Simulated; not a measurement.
H, 1 electrons, occupied as 1s1 (the NIST ground configuration).

Calculated with a radial shooting solver on a logarithmic mesh with Libxc functionals: non-relativistic Kohn-Sham, PBE, spin-unpolarised, spherical densities, point nucleus; without spin polarisation the odd electron is poorly described.

Energy parts (hartree):
| part | energy |
|---|---|
| total | -0.45893 |
| kinetic | 0.44725 |
| electron-nucleus | -0.94463 |
| Hartree | 0.28981 |
| exchange-correlation | -0.25136 |

Orbitals (lengths in bohr, moments of r in powers of bohr; <r^-3> diverges for s and p1/2; r(max) is where P^2 peaks; r(90%) holds 90 % of the orbital's charge):
orbital,occ.,eigenvalue (hartree),r(max),r(90%),<1/r>,<r^-3>
1s,1,-0.23860,1.027,2.96,0.9446,-

The highest occupied level is 1s at -6.493 eV. For comparison, the ionisation energy in NIST's Atomic Spectra Database is 13.598 eV (theoretical). In exact Kohn-Sham theory the highest level is minus the ionisation energy, but local and semilocal functionals leave it too shallow, through self-interaction and a potential that decays too fast; potentials with the right tail come closer. Summed over all electrons, <r^2> = 3.663 bohr^2, which gives a Langevin (diamagnetic) susceptibility term of -2.9 x 10^-6 cm^3/mol.

Cost: the run behind this took 0.02 s of wall time on one thread of Arm Neoverse V2. The host was shared, so the time is rough.
